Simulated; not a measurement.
Reactions of CH₈BNSi, SMILES `BN[SiH2]C`.

Calculated with an electronic-structure code (gas phase, PBE0-D4/def2-TZVP geometries, no zero-point term in ΔE). CCSD(T)/CBS adds triple-zeta CCSD(T) − MP2 to the extrapolated MP2 energy (def2 sets, frozen cores). Small cases extrapolate CCSD(T) itself. Open shells (•) are unrestricted, without spin–orbit coupling. Spin–orbit coupling would lower the free atoms: a little for B, C, Si. Each species was taken in one conformer, which may not be the lowest. Close contacts that the SMILES don't draw, and that count in the energies: Cl···B 2.33 Å in `B[Si](O)([SiH3])Cl`.

```
                                                                         reaction  MP2/CBS(def2) (kJ/mol)  CCSD(T)/CBS(def2) (kJ/mol)
                                 `BN[SiH2]C` + `CN(C)BN` → `BN[SiH](C)C` + `CNBN`                     -73                         -71
                        `BN[SiH2]C` + `N[PH][AlH2]` → `C[SiH2]N[PH][AlH2]` + `BN`                     -16                         -15
                                        `BN[SiH2]C` + CH₃NH₂ → `BN[SiH2]NC` + CH₄                     -71                         -68
                              `BN[SiH2]C` + `N[SiH2]F` → `C[SiH2]N[SiH2]F` + `BN`                     -14                         -15
`BN[SiH2]C` + `O[Si]([SiH3])([SiH3])Cl` → `B[Si](O)([SiH3])Cl` + `C[SiH2]N[SiH3]`                     114                         118
              `BN[SiH2]C` + `C[Si](Cl)(Cl)C#N` → `BN[SiH2]Cl` + `C[Si](C)(Cl)C#N`                     -18                         -19
                                          `BN[SiH2]C` → B• + C• + 8 H• + N• + Si•                    4316                        4291
                                          `BN[SiH2]C` + `BS` → `BSB` + `C[SiH2]N`                      71                          75
                                                    `BN[SiH2]C` → `BN` + `C[SiH]`                     299                         282
                                    `BN[SiH2]C` + `CBNC` → `BN(C)BC` + `C[SiH2]N`                      37                          40
```

Largest T1 diagnostic: 0.015, for `BS`.

Extrapolated directly: `BN[SiH2]C` → B• + C• + 8 H• + N• + Si•; `BN[SiH2]C` → `BN` + `C[SiH]`.

Wall-clock times of runs on species here (5 to 15 atoms): PBE0-D4/def2-TZVP relaxation (24 runs), 0.85 to 73 s each on 2 to 4 threads, plus one NVIDIA H100 GPU for 2 of the runs; PBE0-D4/def2-TZVP vibrational analysis (20 runs), 1.7 s to 4.6 min each on 2 to 4 threads, plus one NVIDIA H100 GPU for 2 of the runs. They ran on various AMD EPYC, Arm Neoverse and Intel Xeon processors (where recorded). Some hosts and some GPUs were shared, and the program was a development build.
